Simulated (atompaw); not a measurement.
Scattering properties, PAW (atompaw) potential for Es (Z = 99)

```
Element                 : einsteinium (Es)
Generator               : atompaw 4.2.0.5
Type                    : PAW
Functional              : LDA (PW92)
Relativity              : scalar-relativistic
Frozen core             : [Xe] 4f14 5d10
Valence charge          : 21
Reference configuration : 5f11 6s2 6p6 6d0 7s1.5 7p0.5
Partial waves           : 6s (bound): rc 2.35 bohr; 7s (bound): rc 3.00 bohr; 6p (bound): rc 2.95 bohr; 7p (bound): rc 2.80 bohr; 6d (bound, empty): rc 3.00 bohr; 6d channel at 0.25 Ry: rc 3.00 bohr; 5f (bound): rc 1.25 bohr; 5f channel at 2.65 Ry: rc 1.25 bohr
Local potential         : ultrasoft scheme with l = 4 at 0 Ry, radius 2.10 bohr
Core correction         : smooth core density matched at 2.70 bohr
Augmentation charge     : besselshape compensation charge, radius 2.30 bohr; PAW radius 3.00 bohr; waves and projectors: custom polynom vanderbiltortho
```

The phase is arctan(r·u′/u) with u = r·R(r), unwrapped; energies in Ry, scanned from -6 to 5 Ry. A pole is an energy at which the radial function vanishes at the test radius. The pseudo phase is shifted by a multiple of π to meet the all-electron one at the reference energy, and phase errors are pseudo minus all-electron; the curves can meet again beyond the range given. Levels narrower than the energy grid can be missing from the lists of poles.

**Question.** For each channel, where are the poles, and over which energies does the pseudopotential scatter like the atom?

**Answer.**

| channel | radius (bohr) | reference energy (Ry) | poles, all-electron | poles, pseudo | unbroken range about the reference energy with phases within 0.05 rad | phase error 1 Ry above the reference energy (rad) |
| --- | --- | --- | --- | --- | --- | --- |
| s | 3.02 | -0.36 | -4.34, 1.80 | -4.34, 1.46, 4.14 | below 1.6 | -0.017 |
| p | 3.02 | -0.10 | -1.75, 3.65 | -1.75, 3.33 | below 3.8 | -0.008 |
| d | 3.02 | -0.11 | 0.80 | 0.80 | below 3.0 | -0.000 |
| f | 3.02 | -0.42 | -0.37, 3.70 | -0.37, 3.71 | the whole range | +0.001 |

Phases in the s channel:

```
E (Ry)  all-electron  pseudo
 -6.00         1.422   1.421
 -5.52         1.413   1.412
 -5.04         1.400   1.400
 -4.56         1.364   1.363
 -4.08        -1.734  -1.734
 -3.60        -1.761  -1.762
 -3.12        -1.784  -1.785
 -2.64        -1.812  -1.813
 -2.16        -1.851  -1.853
 -1.68        -1.913  -1.915
 -1.20        -2.027  -2.030
 -0.72        -2.312  -2.314
 -0.24        -3.282  -3.283
  0.24        -4.231  -4.242
  0.72        -4.512  -4.531
  1.20        -4.630  -4.661
  1.68        -4.699  -4.757
  2.16        -4.749  -4.895
  2.64        -4.794  -5.936
  3.12        -4.841  -7.640
  3.60        -4.901  -7.787
  4.08        -4.995  -7.848
  4.56        -5.192  -7.890
```

Timing: the atompaw run behind this took 17 s of wall time on one thread (processor not recorded).
